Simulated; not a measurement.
Isomers

Structures of CH3AlOS, singlet, relaxed at PBE0-D4/def2-TZVP (vibrations not checked; lower isomers may exist, and structures with a doubtful reference or unclear bonds are left out). Computed with an electronic-structure code (basis: def2-TZVPP); correlated methods freeze the cores. B3LYP uses VWN-RPA correlation.

**Question.** Rank them by CCSD(T) energy, lowest first, and give each one's height above the lowest. Links in brackets join atoms within 1.22 times the sum of their covalent radii (1.1 for two metals). (An estimate is asked for; the value comes from the calculation.)
A.
CH₃AlOS ([OH][AlH][CH][S])
```
7
angstrom
O -1.6908 0.2570 -0.7836
Al -0.3264 0.4511 0.2025
C 1.1349 -0.8236 -0.0715
S 2.4030 -0.6570 0.9213
H -2.4679 0.8118 -0.7439
H -0.2173 1.5844 1.2917
H 1.1646 -1.6236 -0.8166
```
B.
CH₃AlOS ([OH2][AlH][C][S])
```
7
angstrom
C -0.5703 -1.4244 0.3083
Al 1.0495 -0.5126 -0.2079
O 0.1379 1.2956 -0.5161
S -1.7311 -2.4489 0.1558
H -0.6591 1.2445 -1.0561
H -0.1000 1.7191 0.3167
H 1.9122 -0.0012 1.0380
```
C.
CH₃AlOS ([CH2]1[AlH]2[O][S]12)
```
7
angstrom
C -0.5593 0.6876 -0.2904
Al 0.9884 -0.3570 0.3144
O -0.0488 -1.7300 0.3891
S -1.4287 -0.8842 -0.1325
H -0.5366 1.0648 -1.3146
H -0.9370 1.4571 0.3857
H 2.5220 -0.2383 0.6484
```
D.
CH₃AlOS ([CH3][Al]1[O][S]1)
```
7
angstrom
C -0.5477 0.9226 -0.3931
Al 0.3131 -0.6786 0.2379
O 1.6935 -1.2740 1.0612
S 0.6836 -2.7120 0.6404
H -1.4666 0.6934 -0.9354
H -0.7962 1.5745 0.4482
H 0.1202 1.4742 -1.0593
```

**Answer.** Computed: A (0.0 kJ/mol), D (29.8 kJ/mol), C (63.2 kJ/mol), B (258.6 kJ/mol). Heights count from the lowest.

**Question.** Do PBE-D4, r2SCAN-D4, PBE0-D4, B3LYP-D4, wB97M-V, HF, MP2 give the same order? (A judgement: the text doesn't fix the answer.)

**Answer.** The calculation gives: Lowest first: PBE-D4 D < A < C < B. The others agree with CCSD(T).

The T1 diagnostic stays at or below 0.020. The restricted Hartree–Fock reference is unstable towards an unrestricted one at one or more of these structures. A large double-excitation amplitude points to some diradical character; no triplet was computed.

For scale, one of the runs: CCSD(T)/def2-TZVPP, 188 basis functions, launched by `dft run in.yaml --threads 2 --pin off --events-out ev --progress --plain --max-ram 4352MiB`. The run took 59 s on 2 CPU threads of an Arm Neoverse V2 (shared host), with 1.9 GiB of host memory at its peak.
